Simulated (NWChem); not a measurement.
Species: InNH₄Cl₂; SMILES of its parts N.[Cl][InH][Cl]

```xyz
8

In    -0.1545    -0.0031     0.5228
H     -0.5842    -0.1462     2.1744
Cl     0.5483     2.0746    -0.4010
Cl     0.7427    -1.8459    -0.6873
N     -2.0531    -0.0013    -0.8231
H     -2.0112     0.8696    -1.3564
H     -2.9762    -0.0795    -0.3972
H     -1.9260    -0.7786    -1.4744
```
Atoms are numbered in this order, from 1.

Level: PBE0/def2-SVP with def2 effective core potentials on In (NWChem), optimised geometry, unscaled harmonic frequencies. def2 effective core potentials on In; no spin-orbit coupling.

List the harmonic frequencies with IR intensities, and the thermochemistry.


```json
[
 {"frequency (cm⁻¹)": "84", "IR intensity (km/mol)": "2.7"},
 {"frequency (cm⁻¹)": "99", "IR intensity (km/mol)": "11.8"},
 {"frequency (cm⁻¹)": "107", "IR intensity (km/mol)": "8.9"},
 {"frequency (cm⁻¹)": "151", "IR intensity (km/mol)": "0.0"},
 {"frequency (cm⁻¹)": "315", "IR intensity (km/mol)": "27.1"},
 {"frequency (cm⁻¹)": "353", "IR intensity (km/mol)": "84.5"},
 {"frequency (cm⁻¹)": "354", "IR intensity (km/mol)": "12.7"},
 {"frequency (cm⁻¹)": "435", "IR intensity (km/mol)": "44.6"},
 {"frequency (cm⁻¹)": "477", "IR intensity (km/mol)": "51.4"},
 {"frequency (cm⁻¹)": "588", "IR intensity (km/mol)": "84.8"},
 {"frequency (cm⁻¹)": "595", "IR intensity (km/mol)": "92.6"},
 {"frequency (cm⁻¹)": "1159", "IR intensity (km/mol)": "197.5"},
 {"frequency (cm⁻¹)": "1609", "IR intensity (km/mol)": "24.8"},
 {"frequency (cm⁻¹)": "1631", "IR intensity (km/mol)": "19.1"},
 {"frequency (cm⁻¹)": "1853", "IR intensity (km/mol)": "140.0"},
 {"frequency (cm⁻¹)": "3484", "IR intensity (km/mol)": "19.8"},
 {"frequency (cm⁻¹)": "3613", "IR intensity (km/mol)": "62.0"},
 {"frequency (cm⁻¹)": "3637", "IR intensity (km/mol)": "54.3"}
]
```

```yaml
zero_point_energy: 29.4 kcal/mol
thermal correction to the enthalpy at 298.15 K (with zero-point energy): 34.8 kcal/mol
heat capacity Cv: 23.6 cal/(mol K)
entropy at 298.15 K and 1 atm (symmetry number 1): 89.7 cal/(mol K)
```

Rigid rotor and harmonic oscillator; modes under 100 cm⁻¹ make the entropy uncertain.
